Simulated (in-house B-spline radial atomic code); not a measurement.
## Response and correlation of the uranium ion U⁵⁶⁺

Closed shell [Ar] 3d10 4s2 4p6. Computed with a B-spline radial code for spherical atoms: Dirac-Hartree-Fock, relativistic RPA (time-dependent Dirac-Hartree-Fock) for the response and second-order many-body perturbation theory for correlation, no-pair Dirac-Coulomb Hamiltonian, finite nucleus.

Command:
```bash
python run_mb.py task.json out
```
Settings (nuclear radius in fm, box in bohr, cutoff in hartree):
```
basis_form          2
Z                   92
core_configuration  [Ar] 3d10 4s2 4p6
rms_radius          5.8571
mass_number         238
speed_of_light      137.036
box_radius          1.772
lmax                7
intervals           55
virtual_cutoff      211600.0
```

Time taken, with all properties: 5.4 s on 1 thread of Arm Neoverse V2, with other jobs on the host.

```tsv
multipole (bohr³, bohr⁵, bohr⁷)	uncoupled	coupled RPA
dipole	0.017392	?
quadrupole	0.00095734	0.00099112
octupole	0.00015563	0.00017921
```

Task: What is the coupled dipole polarisability?

Result: 0.015928 atomic units, -8 % against the uncoupled value.

Task: Which subshells carry the dipole polarisability?

Result: 4p3/2 78.9 %, 4p1/2 18.2 %, 3d5/2 1.1 %.

Task: What does the dipole shielding factor come to?

Result: The dipole shielding factor is 0.392, against the exact N/Z = 36/92 = 0.391 of the non-relativistic theorem.

Dipole polarisability at imaginary frequency:

```json
{"u (Eh)": "0", "α(iu) (bohr³)": "0.01593"}
{"u (Eh)": "21.5", "α(iu) (bohr³)": "0.005704"}
{"u (Eh)": "64.6", "α(iu) (bohr³)": "0.001718"}
{"u (Eh)": "129", "α(iu) (bohr³)": "0.0007756"}
{"u (Eh)": "215", "α(iu) (bohr³)": "0.0003926"}
{"u (Eh)": "430", "α(iu) (bohr³)": "0.0001316"}
{"u (Eh)": "861", "α(iu) (bohr³)": "3.855e-05"}
{"u (Eh)": "2150", "α(iu) (bohr³)": "6.884e-06"}
```

Task: What dispersion coefficients follow for two such ions (the dispersion part alone)?

Result: C6 = (3/π)∫α(iu)²du = 0.003084 hartree·bohr⁶ and C8 = 0.001321 hartree·bohr⁸.

Second-order correlation energy by the highest angular momentum of the excited pair (hartree): s -0.03611, p -0.251, d -0.7911, f -0.823, g -0.2603, h -0.1082, i -0.04847, k -0.02429.

Task: What is the second-order correlation energy at the partial-wave limit?

Result: The listed waves sum to -2.3426 hartree; extrapolating the increments as (l + 1/2)⁻⁴ gives -2.3922 hartree, -1.81 eV per electron.
